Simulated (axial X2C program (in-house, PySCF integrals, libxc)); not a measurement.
## Spin–orbit effects down a group: molecules with S, PBE0

Computed with an axial X2C code built on PySCF integrals, spin-free (one-electron X2C) or two-component (2c: spin–orbit coupling with atomic mean-field Coulomb and Gaunt terms, which also bring small scalar terms), in Dyall basis sets with cores contracted in-house; open shells are unrestricted.

Basis sets: Cs dyall-cv3z, Fr dyall-cv3z, K dyall-cv3z, Li dyall-cv3z, Na dyall-cv3z, Rb dyall-cv3z, S dyall-av3z.

| molecule | spin-free state | Re (Å) | ωe (cm⁻¹) | De (eV) | 2c state | Re 2c (Å) | ωe 2c (cm⁻¹) | De 2c (eV) |
| --- | --- | --- | --- | --- | --- | --- | --- | --- |
| LiS | M_S = 1/2, Λ = 1 | 2.148 | 580.8 | 3.04 | Ω = 3/2 | 2.149 | 580.6 | 3.06 |
| NaS | M_S = 1/2, Λ = 1 | 2.488 | 331.7 | 2.46 | Ω = 3/2 | 2.488 | 331.6 | 2.48 |
| KS | M_S = 1/2, Λ = 1 | 2.812 | 253.5 | 2.60 | Ω = 3/2 | 2.812 | 253.4 | 2.62 |
| RbS | M_S = 1/2, Λ = 1 | 2.934 | 213.2 | 2.60 | Ω = 3/2 | 2.934 | 213.2 | 2.62 |
| CsS | M_S = 1/2, Λ = 1 | 3.053 | 197.3 | 2.76 | Ω = 3/2 | 3.051 | 197.5 | 2.78 |
| FrS | M_S = 1/2, Λ = 1 | 3.117 | 188.1 | 2.58 | Ω = 3/2 | 3.105 | 189.4 | 2.61 |

Each entry is the lowest single determinant of a limited PBE0 search at one distance. De goes to single-determinant-based atoms at the same level (for ions the charge split of lowest energy) and is withheld (n/a) where an atom does not fit its ground term or J level. Main or longest-lived isotopes. One determinant is a doubtful description, or other states lie close, for KS, RbS, CsS, FrS; these need not be ground states, and all values refer to the states named. Some light 2c atoms are not at their ground J level, so De misses part of their lowering (0.04 eV or less). The functionals have no current term, which raises determinants with orbital currents.

Run times: 12 timed runs behind this (inputs of 2 atoms) took 2 to 24 s of wall time each (median 4.6 s), on one thread of Arm Neoverse V1 or Arm Neoverse V2 (where recorded). Some hosts were shared with other jobs.
